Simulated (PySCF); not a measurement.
Gas-phase reaction: Cu₂ + N₂H₂ → 2 CuH + 2 N

Energies from PySCF (xtb for GFN2), thermal terms from the rigid-rotor harmonic-oscillator model, ideal gas at 1 bar. † marks an energy on the PBE0/def2-TZVP geometry and frequencies; other levels use their own. MP2 and CCSD(T) freeze the core. 6-31G* has spherical d functions here. Open shells (unrestricted): N (multiplicity 4); the rest are closed-shell singlets. GFN2 has no spin-polarisation term. B3LYP is the form with VWN-RPA correlation. Cu: all electrons, no relativistic terms. MP2 isn't extrapolated to the basis-set limit; its ΔH°(298 K) is 790.0 kJ in def2-SVP and 819.1 kJ in def2-TZVPP. CCSD(T) isn't extrapolated to the basis-set limit; its ΔH°(298 K) is 770.8 kJ in def2-SVP and 793.6 kJ in def2-TZVPP. The harmonic model lacks anharmonicity and excited electronic states, which grow with temperature; levels with a mode under 35 cm⁻¹ are left out. Warning, large T1 diagnostic: Cu₂, CuH (CCSD(T)/def2-TZVPP†).

```json
[
 {"level": "B3LYP/6-31G*", "ΔE electronic, kJ": "906", "ΔH°(298 K), kJ": "865", "ΔS°(298 K), J/K": "243", "ΔG°(600 K), kJ": "716"},
 {"level": "CCSD(T)/def2-TZVPP†", "ΔE electronic, kJ": "838", "ΔH°(298 K), kJ": "794", "ΔS°(298 K), J/K": "239", "ΔG°(600 K), kJ": "647"},
 {"level": "GFN2-xTB", "ΔE electronic, kJ": "1400", "ΔH°(298 K), kJ": "1358", "ΔS°(298 K), J/K": "239", "ΔG°(600 K), kJ": "1212"},
 {"level": "MP2/def2-SVP†", "ΔE electronic, kJ": "834", "ΔH°(298 K), kJ": "790", "ΔS°(298 K), J/K": "239", "ΔG°(600 K), kJ": "643"},
 {"level": "PBE/def2-TZVP†", "ΔE electronic, kJ": "981", "ΔH°(298 K), kJ": "937", "ΔS°(298 K), J/K": "239", "ΔG°(600 K), kJ": "790"},
 {"level": "LDA/def2-TZVP†", "ΔE electronic, kJ": "1112", "ΔH°(298 K), kJ": "1067", "ΔS°(298 K), J/K": "239", "ΔG°(600 K), kJ": "921"},
 {"level": "ωB97X-V/def2-TZVP†", "ΔE electronic, kJ": "904", "ΔH°(298 K), kJ": "859", "ΔS°(298 K), J/K": "239", "ΔG°(600 K), kJ": "713"}
]
```
ΔH° is lowest at MP2/def2-SVP† and highest at GFN2-xTB. No reference value is set beside these.
